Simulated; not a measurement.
Reaction (formal exchange of groups at the Si–C bond): `CC[SiH2][AlH2]` + `C#COC` → `CO[SiH2][AlH2]` + `C#CCC`

Isolated molecules relaxed with PBE0-D4/def2-TZVP; ΔE leaves out vibrations. CCSD(T)/CBS adds triple-zeta CCSD(T) − MP2 to the extrapolated MP2 energy (def2 sets, frozen cores). This one scheme is used for every species. DFT in def2-TZVPP. B3LYP here is the variant with VWN-RPA as its local correlation; programs differ in this. Each species was taken in one conformer, which may not be the lowest.

(1) Is it downhill or uphill in electronic energy at CCSD(T)/CBS, and by how much? (An estimate is asked.)

(2) What do these levels give: PBE0-D4, B3LYP-D4, HF/def2-TZVPP, MP2/def2-TZVPP, CCSD(T)/def2-TZVPP, SCS-MP2/def2-QZVPP? (An estimate is asked.)

Largest T1 diagnostic among the species: 0.012.

Results:

(1) The calculation gave: Downhill: ΔE = -1.63 eV.

(2) The program gave: PBE0-D4 -1.44, B3LYP-D4 -1.54, HF/def2-TZVPP -1.75, MP2/def2-TZVPP -1.65, CCSD(T)/def2-TZVPP -1.60, SCS-MP2/def2-QZVPP -1.70 eV.

In def2-TZVPP, CCSD(T) changes the Hartree–Fock value by +0.16 eV (the triples alone add +0.04 eV) and MP2 changes it by +0.10 eV. From PBE to PBE0 (25 % exact exchange), in def2-TZVPP and without D4, ΔE moves by −0.07 eV.

Wall times of runs on species here (8 to 13 atoms): PBE0-D4/def2-TZVPP single point (4 runs), 1.4 to 4.8 s each; PBE0-D4/def2-TZVP vibrational analysis (2 runs), 62 s to 3.5 min each. They ran on 2 to 4 threads of Arm Neoverse V1 (where recorded). Some hosts were shared with other jobs. The program was a development build.
